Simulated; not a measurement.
Values are calculated unless marked as measured or tabulated.
Question: The nobelium ion No53+, configuration [Kr] 4d10 4f3. Level of theory: Dirac Kohn-Sham, PBEsol, spin-unpolarised, spherical densities, finite nucleus; open shells fill j = l - 1/2 first; Fermi nuclear charge, rms radius 5.9 fm (estimated from 0.836 A^(1/3) + 0.57 fm) (a radial shooting solver on a logarithmic mesh with Libxc functionals).

Spin-orbit splittings of the eigenvalues, e(l+1/2) - e(l-1/2), with zeta = 2 splitting/(2l+1) and mean radii in bohr:

shell  occ.  splitting (eV)  zeta (eV)  <r> j=l-1/2  <r> j=l+1/2
2p        6            6485       4323      0.03804      0.04973
3p        6            1555       1037       0.1162       0.1365
3d       10               ?          ?       0.1170       0.1227
4p        6           486.5      324.3       0.2529       0.2852
4d       10           91.41      36.56       0.2735       0.2820
4f        3           28.58      8.166       0.2550       0.2588
5p        0           197.8      131.9       0.4564       0.4994

Estimate the 3d splitting.

Answer: 295.1 eV (zeta = 118.0 eV).

Cost: the run behind this took 0.12 s of wall time on one thread (processor not recorded).
